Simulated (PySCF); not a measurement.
**Spinor energies of Es⁸⁷⁺ (einsteinium, charge +87)**

Start: [Ne] 3s2. Calculated with PySCF 2.14 in an uncontracted even-tempered set (16 s from 14 bohr⁻², ratio 2.6; 15 p from 18 bohr⁻², ratio 2.6; 6 d from 18 bohr⁻², ratio 2.8; 4 f from 240 bohr⁻², ratio 2.8): generalised Hartree-Fock with the X2C-1e Hamiltonian and a Gaussian nucleus; spin-orbit coupling (SO) screened by Boettger's factors.

| spinor shell | electrons | ε, screened SO (eV) | weight of nominal j (screened SO) | rms radius, screened SO (bohr) |
| --- | --- | --- | --- | --- |
| 1s1/2 | 2 | -148485.1 | 1.000 | 0.0136 |
| 2s1/2 | 2 | -35714.7 | 1.000 | 0.0544 |
| 2p1/2 | 2 | -34904.0 | 1.000 | 0.0452 |
| 2p3/2 | 4 | -29218.0 | 1.000 | 0.0552 |
| 3s1/2 | 2 | -14476.3 | 1.000 | 0.132 |

```
   quantity   screened SO
E (hartree)  -22683.09224
        M_J             0
       ⟨J²⟩         0.000
       ⟨L²⟩         0.140
       ⟨S²⟩         0.140
```

Breit and QED terms are absent; they matter most for the inner s and p1/2 levels.

Densities and radii are taken from the X2C orbitals without a picture-change correction, which distorts them close to the nucleus.
